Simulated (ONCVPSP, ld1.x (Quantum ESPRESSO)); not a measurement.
## Hardness and transferability of assorted potentials

Generated with ld1.x 7.5 (TM, RRKJ, ultrasoft, PAW), atompaw 4.2 or ONCVPSP 4.0.1. The cutoff is in Ry: for ld1.x and atompaw files where the sum of valence levels is converged to 10 mRy in a Bessel basis, for ONCV files where the hardest occupied wave has 1 mHa per electron of residual kinetic energy. The error is the largest all-electron minus pseudo excitation energy over each file’s own four to seven test configurations (ionisations up to +4, promotions, holes and added fractions of an electron), all of which were solved. The labels leave out finer settings (local radius, basis sizes, second energies), which also bear on the numbers. Spin-polarised tests are not counted. The rows are a selection from randomly drawn settings: files with unsolved tests, undetermined cutoffs or missed reference levels are left out.

A true bound ghost makes a file unfit for plane-wave use even where its test errors are small: the radial tests pick states by their node count and pass the ghost by.

```csv
element,potential,cutoff (Ry),largest error (meV),bound ghosts
Mg,"ONCV, PBEsol, scalar-relativistic, rc 1.05/1.30/1.20 (spd), local smoothed, core correction no, reference 2s2 2p6 3s1, qcut 14.2/11.8/6.8, projectors 3/2/1",99,-0.7,none
Cu,"PAW, PW91, scalar-relativistic, rc 2.05/1.30/1.40 (spd), local smoothed, core correction yes, reference 3p6 3d10 4s0 4p0",80,-237,s
Zn,"ONCV, PBEsol, scalar-relativistic, rc 1.00/0.75/1.20 (spd), local smoothed, core correction yes, reference 3s2 3p6 3d10 4s0.5, qcut 13.3/12.2/13.2, projectors 2/2/2",140,-84,none
Nb,"RRKJ, PBE, scalar-relativistic, rc 2.25/2.85/1.90 (spd), local s, core correction yes, reference 4d3 5s0 5p0",30,-274,none
Cs,"ONCV, PBEsol, scalar-relativistic, rc 2.60/3.30/3.20 (spd), local smoothed, core correction yes, reference 5s2 5p6 6s1, qcut 4.6/4.9/3.2, projectors 2/1/1",14,+12,none
Pr,"ONCV, PBE, scalar-relativistic, rc 3.95/4.25/3.60 (spd), local smoothed, core correction yes, reference 5d1 6s2, qcut 2/2.1/3.7, projectors 1/2/2",10,-53,none
Hf,"ONCV, PBEsol, scalar-relativistic, rc 2.00/2.10/2.50 (spd), local smoothed, core correction yes, reference 5s2 5p6 5d3 6s1, qcut 6.9/7.5/5.8, projectors 2/3/2",33,+3.1,none
Hf,"ONCV, PBEsol, scalar-relativistic, rc 2.10/2.70/2.15 (spd), local smoothed, core correction yes, reference 5s2 5p6 5d2 6s1 6p1, qcut 6.6/9.6/4.1, projectors 2/2/1",35,+3.3,none
Cm,"ONCV, PBE, non-relativistic, rc 2.70/2.60/3.00/1.10 (spdf), local smoothed, core correction yes, reference 5f7 6s2 6p6 6d1 7s1, qcut 5.4/4.9/5.6/9.7, projectors 2/1/2/2",382,-10,"s, p, d"
```

Task: Fill in the row for Sc: ONCV, PBE, non-relativistic, rc 1.85/1.85/2.00 (spd), local smoothed, core correction yes, reference 3s2 3p6 3d1.5 4s1.5, qcut 7.7/8.8/7.9, projectors 3/2/2.

Result: cutoff 44 Ry, largest error +115 meV, bound ghosts: none.

Time and hardware: 10 timed runs behind this took 2.3 to 17 s of wall time each (median 8.2 s), on one thread (processor not recorded).
